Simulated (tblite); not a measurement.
C₂₁H₉N.
SMILES with atom numbers: `[N:1]#[C:2][c:3]1[cH:4][c:5]2[cH:6][cH:7][c:8]3[cH:9][cH:10][c:11]4[cH:12][cH:13][c:14]5[cH:15][cH:16][c:17]1[c:18]1[c:19]5[c:20]4[c:21]3[c:22]21` (hydrogens: H23 on C4; H24 on C6; H25 on C7; H26 on C9; H27 on C10; H28 on C12; H29 on C13; H30 on C15; H31 on C16)

Computed geometry: GFN2-xTB, gas phase.

(1) What internal coordinates does the optimisation give?

Answers

(1) 
| bond | length (Å) |
| --- | --- |
| N1≡C2 | 1.148 |
| C2–C3 | 1.412 |
| C3–C4 | 1.403 |
| C4–C5 | 1.438 |
| C5–C6 | 1.446 |
| C6–C7 | 1.387 |
| C7–C8 | 1.446 |
| C8–C9 | 1.445 |
| C9–C10 | 1.389 |
| C10–C11 | 1.445 |
| C11–C12 | 1.445 |
| C12–C13 | 1.388 |
| C13–C14 | 1.445 |
| C14–C15 | 1.445 |
| C15–C16 | 1.389 |
| C16–C17 | 1.442 |
| C17–C18 | 1.366 |
| C18–C19 | 1.395 |
| C19–C20 | 1.394 |
| C20–C21 | 1.395 |
| C21–C22 | 1.394 |
| C3–C17 | 1.457 |
| C18–C22 | 1.396 |
| C5–C22 | 1.370 |
| C8–C21 | 1.368 |
| C11–C20 | 1.368 |
| C14–C19 | 1.368 |
| C4–H23 | 1.083 |
| C6–H24 | 1.082 |
| C7–H25 | 1.082 |

A selection of angles:
| angle | degrees |
| --- | --- |
| N1–C2–C3 | 178.8 |
| C2–C3–C4 | 117.5 |
| C2–C3–C17 | 118.4 |
| C4–C3–C17 | 124.1 |
| C3–C4–C5 | 123.6 |
| C4–C5–C6 | 139.6 |
| C4–C5–C22 | 110.2 |
| C6–C5–C22 | 110.2 |
| C5–C6–C7 | 123.8 |
| C6–C7–C8 | 124.0 |
| C7–C8–C9 | 139.8 |
| C7–C8–C21 | 110.1 |
| C9–C8–C21 | 110.1 |
| C8–C9–C10 | 123.9 |
| C9–C10–C11 | 124.0 |
| C10–C11–C12 | 139.9 |
| C10–C11–C20 | 110.0 |
| C12–C11–C20 | 110.1 |
| C11–C12–C13 | 123.9 |
| C12–C13–C14 | 124.0 |
| C13–C14–C15 | 139.8 |
| C13–C14–C19 | 110.0 |
| C15–C14–C19 | 110.2 |
| C14–C15–C16 | 124.0 |
| C15–C16–C17 | 123.6 |
| C16–C17–C18 | 110.7 |
| C3–C17–C16 | 139.9 |
| C3–C17–C18 | 109.4 |
| C17–C18–C19 | 125.5 |
| C17–C18–C22 | 126.5 |
| C19–C18–C22 | 108.0 |
| C18–C19–C20 | 108.0 |
| C14–C19–C18 | 126.0 |
| C14–C19–C20 | 126.0 |
| C19–C20–C21 | 108.1 |
| C11–C20–C19 | 125.9 |
| C11–C20–C21 | 126.0 |
| C20–C21–C22 | 108.0 |
| C8–C21–C20 | 126.0 |
| C8–C21–C22 | 126.0 |
| C18–C22–C21 | 107.9 |
| C5–C22–C21 | 125.8 |
| C5–C22–C18 | 126.2 |

The 6-membered ring C5–C6–C7–C8–C21–C22 has internal angles of 110.1° to 126.0°; it is planar, 0.00 Å rms from its mean plane, widest ring torsion 0°. The 6-membered ring C11–C12–C13–C14–C19–C20 has internal angles of 110.0° to 126.0°; it is planar, 0.00 Å rms from its mean plane, widest ring torsion 0°. All internal angles of the 5-membered ring C18–C19–C20–C21–C22 are 108.0° (sum 540°, against 540° for a flat polygon); it is planar, 0.00 Å rms from its mean plane, widest ring torsion 0°. The 6-membered ring C3–C4–C5–C22–C18–C17 has internal angles of 109.4° to 126.5°; it is planar, 0.00 Å rms from its mean plane, widest ring torsion 0°. The 22 heavy atoms lie in one plane (0.003 Å rms). The 26 C–C bonds span 1.366 Å (C17–C18, aromatic) to 1.457 Å (C3–C17, aromatic), a spread of 0.091 Å. The 6-membered ring C8–C9–C10–C11–C20–C21 has internal angles of 110.0° to 126.0°; it is planar, 0.00 Å rms from its mean plane, widest ring torsion 0°.

Point group: Cs (tolerance 0.08 Å). GFN2-xTB frequencies show an imaginary mode (113i cm⁻¹), so the point is no minimum at that level.

Wall-clock times with 31 atoms in the input: GFN2-xTB geometry optimisation, 2.7 s; GFN2-xTB harmonic vibrations run, 12 s. They ran on 4 threads of Intel Xeon Platinum 8259CL. This isn't a like-for-like benchmark. The hosts were shared, so the times are rough.
